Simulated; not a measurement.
Charge is removed step by step from the 6p down level of neutral polonium, starting from [Hg] 6p(up 3, down 1). Method: scalar-relativistic Kohn-Sham, BLYP, spin-polarised, spherical densities, finite nucleus; Fermi nuclear charge, rms radius 5.5628 fm; computed with a radial shooting solver on a logarithmic mesh with Libxc functionals.

| removed (e) | E - E(0) (eV) | eigenvalue (eV) | E minus straight line (eV) |
|---|---|---|---|
| 0 | 0.000 | -4.934 | 0.000 |
| 0.25 | 1.437 | -6.579 | -0.644 |
| 0.5 | 3.293 | -8.288 | -0.869 |
| 0.75 | 5.584 | -10.057 | -0.659 |
| 1 | 8.323 | -11.876 | 0.000 |

Removing the whole electron costs 8.323 eV by Delta-SCF, against 4.934 eV from minus the eigenvalue at the starting occupation. Slater's transition state (half an electron removed) gives 8.288 eV. Integrating minus the eigenvalue over the occupation (Janak's theorem) gives 8.327 eV. In this scalar-relativistic scheme the density is built from large components alone, so the theorem holds only approximately. The mean slope of the eigenvalue, de/dn, is 6.94 eV per electron. Ionisation energy of Po in the NIST Atomic Spectra Database: 8.418 eV (measured).

Beside tabulated values, note that scalar-relativistic runs lack spin-orbit coupling.

Time and hardware: 5 timed runs behind this took 0.22 s of wall time each, on one thread (processor not recorded).
